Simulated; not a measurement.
Reactions of ClF2In (`[F][In]([F])[Cl]`).

Isolated molecules relaxed with PBE0-D4/def2-TZVP; ΔE leaves out vibrations. CCSD(T)/CBS is the MP2 limit (def2-TZVPP, def2-QZVPP) plus CCSD(T) − MP2 in def2-TZVPP, frozen cores. This one scheme is used for every species, atoms too. DFT in def2-TZVPP. B3LYP here is the variant with VWN-RPA as its local correlation; programs differ in this. No spin–orbit coupling; open shells (•) take unrestricted orbitals. Spin–orbit coupling would lower the free atoms: a little for Cl, F; strongly for In. Elements past krypton have def2 core potentials. Bonds to In, Mg, Se, Sn are less sure, by a few kJ/mol each and by 10 to 20 or more in all where they break to atoms, as the def2 sets lack core-valence functions. Scalar relativity is left out up to krypton. One conformer a species, not always the lowest.

```csv
reaction,MP2/CBS(def2) (eV),ωB97X-V (eV),PBE-D4 (eV),B3LYP-D4 (eV)
`[F][In]([F])[Cl]` + H₂Se → `[F][In]([F])[SeH]` + HCl,-0.19,-0.09,-0.18,-0.14
`[F][In]([F])[Cl]` + `[NH2][Sn][N]([SiH3])[SiH3]` → `[F][In]([Cl])[N]([SiH3])[SiH3]` + `[NH2][Sn][F]`,-0.43,-0.42,-0.34,-0.37
`[F][In]([F])[Cl]` + `CN([SiH3])[SiH3]` → `[F][In]([Cl])[N]([SiH3])[SiH3]` + fluoromethane,0.22,0.32,0.35,0.31
`[F][In]([F])[Cl]` + silanol → `[F][In]([F])[O][SiH3]` + HCl,0.71,0.77,0.79,0.78
`[F][In]([F])[Cl]` + CH₃OH → `C[O][In]([F])[Cl]` + H–F,0.17,0.33,0.27,0.29
`[F][In]([F])[Cl]` + `C#C[SiH2]CC` → `C#[C][In]([F])[Cl]` + `CC[SiH2]F`,-0.87,-0.82,-0.67,-0.78
`[F][In]([F])[Cl]` → Cl• + 2 F• + In•,12.83,12.02,12.21,11.47
`[F][In]([F])[Cl]` + H₂O → `[OH][In]([F])[F]` + HCl,0.88,0.87,0.83,0.87
`[F][In]([F])[Cl]` + `N=C=O` → `O=C=[N][In]([F])[F]` + HCl,0.53,0.59,0.65,0.63
`[F][In]([F])[Cl]` + `C[S][Mg][O][SiH3]` → `C[S][In]([F])[F]` + `[SiH3][O][Mg][Cl]`,-0.78,-0.73,-0.74,-0.77
```

Give the CCSD(T)/CBS values in the same order. (Best estimate.)

The program gave: -0.16, -0.42, 0.21, 0.71, 0.21, -0.85, 12.09, 0.87, 0.53, -0.75 eV.

Largest T1 diagnostic: 0.018, for `N=C=O`.

Wall times of runs on species here (2 to 13 atoms): PBE-D4/def2-TZVPP single point (24 runs), 0.2 to 7 s each on 2 to 4 threads, plus one NVIDIA H100 GPU for 2 of the runs; PBE0-D4/def2-TZVP vibrational analysis (22 runs), 0.8 s to 2.6 min each on 2 to 4 threads, plus one NVIDIA H100 GPU for 3 of the runs. They ran on various AMD EPYC, Arm Neoverse and Intel Xeon processors (where recorded). Some hosts and some GPUs were shared, so the times are rough. The program was a development build.
